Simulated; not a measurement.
Values are calculated unless marked as measured or tabulated.
Problem. All-electron atom: Po XLII in [Kr] 4d7 (the NIST ground configuration). Level of theory: scalar-relativistic Kohn-Sham, BLYP, spin-polarised, spherical densities, finite nucleus; open shells are filled with parallel spins first (spin-orbit coupling, left out, can overturn this in heavy ions); Fermi nuclear charge, rms radius 5.5628 fm (a radial shooting solver on a logarithmic mesh with Libxc functionals). Some entries of the table are withheld. Estimate them.

orbital  occ.  eigenvalue (eV)  <1/r> (bohr^-1)
1s up       1        -95047.44            105.2
1s down     1        -95047.36            105.2
2s up       1        -18661.01            24.73
2s down     1        -18657.24            24.73
2p up       3        -16193.86            21.54
2p down     3        -16190.69            21.54
3s up       1        -5886.623            9.235
3s down     1        -5884.764            9.236
3p up       3        -5181.531            8.321
3p down     3        -5179.469            8.322
3d up       5        -4494.651            7.787
3d down     5        -4491.524            7.787
4s up       1        -2566.024              (1)
4s down     1        -2557.294              (2)
4p up       3        -2311.647            3.973
4p down     3        -2303.066            3.970
4d up       5        -2042.092              (3)
4d down     2        -2033.494              (4)

Solution. 
(1) 4s up <1/r> (bohr^-1): 4.336
(2) 4s down <1/r> (bohr^-1): 4.335
(3) 4d up <1/r> (bohr^-1): 3.700
(4) 4d down <1/r> (bohr^-1): 3.698

The run behind this took 0.2 s on one thread (processor not recorded).
